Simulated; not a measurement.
The gradient vanishes at this geometry of Al2H2O2 (point group D2h).

```xyz
6

Al    -1.1476     0.3509     0.0019
O     -0.0041    -0.0061    -1.2828
Al     1.1473    -0.3517    -0.0020
O      0.0038     0.0053     1.2827
H     -2.6545     0.8136     0.0045
H      2.6550    -0.8119    -0.0045
```
Charge 0, spin multiplicity 1.

Q: Minimum or saddle, according to PBE/def2-TZVP, restricted?

A: Minimum. Vibrational wavenumbers (cm⁻¹): 237, 462, 485, 510, 536, 545, 649, 730, 775, 795, 1944, 1952.
